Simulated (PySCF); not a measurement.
Radial density of Ra⁺ (radium, charge +1)

r2SCAN0, [Rn] 7p1, 2P determinant (an excited configuration). All numbers are calculated (PySCF 2.14, scalar relativity by spin-free X2C-1e, in aug-cc-pVTZ-X2C (10s9p7d4f, 100 functions)).

```tsv
r (bohr)	4πr²ρ (e/bohr)	4πr²(ρα − ρβ)
0.0181	109.6	0.0014
0.0305	143.4	0.0023
0.0513	165.7	0.0006
0.0863	135.1	0.0019
0.145	153.0	0.0022
0.244	98.42	0.0061
0.410	86.22	0.0001
0.690	34.30	0.0182
1.16	14.74	0.0170
1.95	5.802	0.0333
3.29	0.7869	0.0655
5.53	0.2475	0.2426
9.30	0.02923	0.0292
15.6	3.176e-05	0.0000
```

Densities and radii are taken from the X2C orbitals without a picture-change correction, which distorts them close to the nucleus.

Spin-orbit coupling, absent here, splits the open shell strongly.
